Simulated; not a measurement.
All-electron atom: Sb IV in [Kr] 4d10 5s2.

Method: scalar-relativistic Kohn-Sham, BLYP, spin-polarised, spherical densities, point nucleus; computed with a radial shooting solver on a logarithmic mesh with Libxc functionals.

Energy parts (hartree):
total: -6480.30783
kinetic: 6778.22778
electron-nucleus: -15620.51351
Hartree: 2531.92169
exchange-correlation: -169.94379

Orbitals (lengths in bohr, moments of r in powers of bohr; <r^-3> diverges for s and p1/2):
orbital  occ.  eigenvalue (hartree)      <r^4>  <r^-3>
1s          2             -1114.988  3.124e-06       -
2s          2             -170.5910  0.0005396       -
2p          6             -153.2713  0.0003887    5039
3s          2             -34.30657    0.02379       -
3p          6             -28.66195    0.02510   943.0
3d         10             -20.04520    0.02251   129.9
4s          2              -6.54284     0.7396       -
4p          6              -4.81306      1.054   175.4
4d         10              -2.29880      2.636   17.20
5s          2              -1.43292      31.00       -
5p          0              -1.06526      58.90   20.73

The highest occupied level is 5s at -38.992 eV. For comparison, the ionisation energy in NIST's Atomic Spectra Database is 43.80 eV (measured). In exact Kohn-Sham theory the highest level is minus the ionisation energy, but local and semilocal functionals leave it too shallow, through self-interaction and a potential that decays too fast; potentials with the right tail come closer. Summed over all electrons, <r^2> = 30.06 bohr^2, which gives a Langevin (diamagnetic) susceptibility term of -23.8 x 10^-6 cm^3/mol.

Cost: the calculation behind this needed 0.22 s of wall time on one thread (processor not recorded).
